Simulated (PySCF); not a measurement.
## A survey of 29Si NMR shifts

Method: geometry from GFN2-xTB, σ from GIAO-PBE0/pcSseg-1, in PySCF 2.14 (gas phase, non-relativistic, one conformer, fast rotation and ring inversion assumed for equivalent nuclei).

Shieldings were converted by a linear fit to measured shifts: 29Si: δ = 279.94 − 0.822σ (rms 8.9 ppm, 72 shifts, 25.8 ppm with the 6 outliers that the fit left out vs TMS, solution or neat liquid). A few per cent of atoms miss by over 2 rms, more outside the fitted compound classes.

Give the 29Si shifts of `Cl[SiH2][Si@@H]1C[SiH2]CS1`, `CN(C)[Si@H](F)N[SiH2]CF`, `CC(=O)C[C@@](C)([SiH3])Cl`, `CS[Si@H](C[SiH3])[SiH2]Cl`, `[SiH3][C@@H]1CS[Si@H]1[SiH2]Cl`, `CN1C[SiH2][Si@H](P)C1`, `C=C[Si@@H](Cl)[SiH2]S[SiH3]`, `[SiH3]C#C[SiH2]C(Cl)Cl`.

## Answers


```json
{"compound": "[Cl:1][SiH2:2][Si@@H:3]1[CH2:4][SiH2:5][CH2:6][S:7]1", "environment": "Si3: silicon bonded to C, S, Si, H, in a 5-membered ring", "δ (ppm)": "-14.2"}
{"compound": "[Cl:1][SiH2:2][Si@@H:3]1[CH2:4][SiH2:5][CH2:6][S:7]1", "environment": "Si5: silicon bonded to 2 C, 2 H, in a 5-membered ring", "δ (ppm)": "-30.1"}
{"compound": "[Cl:1][SiH2:2][Si@@H:3]1[CH2:4][SiH2:5][CH2:6][S:7]1", "environment": "Si2: silicon bonded to Cl, Si, 2 H", "δ (ppm)": "-36.3"}
{"compound": "[CH3:1][N:2]([CH3:3])[Si@H:4]([F:5])[NH:6][SiH2:7][CH2:8][F:9]", "environment": "Si4: silicon bonded to F, 2 N, H", "δ (ppm)": "-34.2"}
{"compound": "[CH3:1][N:2]([CH3:3])[Si@H:4]([F:5])[NH:6][SiH2:7][CH2:8][F:9]", "environment": "Si7: silicon bonded to C, N, 2 H", "δ (ppm)": "-42.1"}
{"compound": "CC(=O)C[C@@](C)([SiH3])Cl", "environment": "silicon bonded to C, 3 H", "δ (ppm)": "-49.6"}
{"compound": "[CH3:1][S:2][Si@H:3]([CH2:4][SiH3:5])[SiH2:6][Cl:7]", "environment": "Si3: silicon bonded to C, S, Si, H", "δ (ppm)": "-16.2"}
{"compound": "[CH3:1][S:2][Si@H:3]([CH2:4][SiH3:5])[SiH2:6][Cl:7]", "environment": "Si6: silicon bonded to Cl, Si, 2 H", "δ (ppm)": "-31.8"}
{"compound": "[CH3:1][S:2][Si@H:3]([CH2:4][SiH3:5])[SiH2:6][Cl:7]", "environment": "Si5: silicon bonded to C, 3 H", "δ (ppm)": "-65.9"}
{"compound": "[SiH3:1][C@@H:2]1[CH2:3][S:4][Si@H:5]1[SiH2:6][Cl:7]", "environment": "Si5: silicon bonded to C, S, Si, H, in a 4-membered ring", "δ (ppm)": "-14.3"}
{"compound": "[SiH3:1][C@@H:2]1[CH2:3][S:4][Si@H:5]1[SiH2:6][Cl:7]", "environment": "Si6: silicon bonded to Cl, Si, 2 H", "δ (ppm)": "-38.6"}
{"compound": "[SiH3:1][C@@H:2]1[CH2:3][S:4][Si@H:5]1[SiH2:6][Cl:7]", "environment": "Si1: silicon bonded to C, 3 H", "δ (ppm)": "-62.5"}
{"compound": "[CH3:1][N:2]1[CH2:3][SiH2:4][Si@H:5]([PH2:6])[CH2:7]1", "environment": "Si5: silicon bonded to C, P, Si, H, in a 5-membered ring", "δ (ppm)": "-49.0"}
{"compound": "[CH3:1][N:2]1[CH2:3][SiH2:4][Si@H:5]([PH2:6])[CH2:7]1", "environment": "Si4: silicon bonded to C, Si, 2 H, in a 5-membered ring", "δ (ppm)": "-69.3"}
{"compound": "[CH2:1]=[CH:2][Si@@H:3]([Cl:4])[SiH2:5][S:6][SiH3:7]", "environment": "Si3: silicon bonded to C, Cl, Si, H", "δ (ppm)": "-22.6"}
{"compound": "[CH2:1]=[CH:2][Si@@H:3]([Cl:4])[SiH2:5][S:6][SiH3:7]", "environment": "Si7: silicon bonded to S, 3 H", "δ (ppm)": "-50.1"}
{"compound": "[CH2:1]=[CH:2][Si@@H:3]([Cl:4])[SiH2:5][S:6][SiH3:7]", "environment": "Si5: silicon bonded to S, Si, 2 H", "δ (ppm)": "-53.7"}
{"compound": "[SiH3:1][C:2]#[C:3][SiH2:4][CH:5]([Cl:6])[Cl:7]", "environment": "Si4: silicon bonded to 2 C, 2 H", "δ (ppm)": "-56.0"}
{"compound": "[SiH3:1][C:2]#[C:3][SiH2:4][CH:5]([Cl:6])[Cl:7]", "environment": "Si1: silicon bonded to C, 3 H", "δ (ppm)": "-87.8"}
```

Timing: 8 timed runs behind this (PBE0/pcSseg-1 NMR shielding; inputs of 13 to 21 atoms) needed 26 to 87 s of wall time each (median 65 s), on one thread of Arm Neoverse N1 or Arm Neoverse V2 (where recorded). Some hosts were shared, so the times are rough.
